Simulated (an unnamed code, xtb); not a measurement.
# C2H2Al2F: which of two isomers lies lower

Structure X is `[F][AlH][C]#[C][AlH]`, a doublet and structure Y is `[F][Al]1[CH]=[CH][Al]1`, a doublet. Both are isolated molecules in the gas phase, relaxed with r2SCAN-D4/def2-SVP.

Runs give these differences E(Y) − E(X): GFN2-xTB +7.6 kcal/mol; HF/STO-3G +14.3 kcal/mol (at GFN2-xTB geometries); r2SCAN-D4/def2-SVP//GFN2-xTB −12.9 kcal/mol.

**Question.** Estimate E(Y) − E(X) at the level CCSD(T)/def2-SVP.

**Answer.** Calculated at CCSD(T)/def2-SVP: E(Y) − E(X) = −6.9 kcal/mol, so structure Y lies lower.

The same difference at several levels:

```json
{"level": "GFN2-xTB", "geometry": "GFN2-xTB", "E(Y) − E(X) (kcal/mol)": "+7.6", "departure from the last row (kcal/mol)": "+14.5", "job, with rough time for the two": "optimisation"}
{"level": "HF/STO-3G", "geometry": "GFN2-xTB", "E(Y) − E(X) (kcal/mol)": "+14.3", "departure from the last row (kcal/mol)": "+21.2", "job, with rough time for the two": "single point, 1.2 s"}
{"level": "r2SCAN-D4/def2-SVP//GFN2-xTB", "geometry": "GFN2-xTB", "E(Y) − E(X) (kcal/mol)": "−12.9", "departure from the last row (kcal/mol)": "−5.9", "job, with rough time for the two": "single point, 5.9 s"}
{"level": "r2SCAN-D4/def2-SVP", "geometry": "r2SCAN-D4/def2-SVP", "E(Y) − E(X) (kcal/mol)": "−12.0", "departure from the last row (kcal/mol)": "−5.1", "job, with rough time for the two": "optimisation, 2.1 min"}
{"level": "HF/def2-SVP", "geometry": "r2SCAN-D4/def2-SVP", "E(Y) − E(X) (kcal/mol)": "+1.8", "departure from the last row (kcal/mol)": "+8.7", "job, with rough time for the two": "part of the CCSD(T) run"}
{"level": "MP2/def2-SVP", "geometry": "r2SCAN-D4/def2-SVP", "E(Y) − E(X) (kcal/mol)": "−6.1", "departure from the last row (kcal/mol)": "+0.8", "job, with rough time for the two": "part of the CCSD(T) run"}
{"level": "CCSD(T)/def2-SVP", "geometry": "r2SCAN-D4/def2-SVP", "E(Y) − E(X) (kcal/mol)": "−6.9", "departure from the last row (kcal/mol)": "", "job, with rough time for the two": "single point, 24 s"}
```

As drawn, Y has 1 C=C, 1 Al–Al, 2 C–H in place of 1 C≡C, 2 Al–H. Structure X has no ring, Y a 4-membered ring.

GFN2-xTB, HF/STO-3G, HF/def2-SVP put the two in the other order. The largest departure from CCSD(T)/def2-SVP is that of HF/STO-3G, 21.2 kcal/mol.

With harmonic frequencies from r2SCAN-D4/def2-SVP (ideal gas, rigid rotor, one conformer each, 298.15 K, 1 atm): on the last row, ΔE + ΔZPE = −1.4, ΔH = −2.3, ΔG = −0.4 kcal/mol. In free energy the two are nearly level.

Open shells are spin-unrestricted, with notable spin contamination under HF/STO-3G. The correlated steps freeze 13 core orbitals. Mirror images aren't counted in ΔG. Run with the unnamed code, xtb 6.7.1; the last row on 2 threads of Intel(R) Xeon(R) Processor @ 2.70GHz on a shared host.
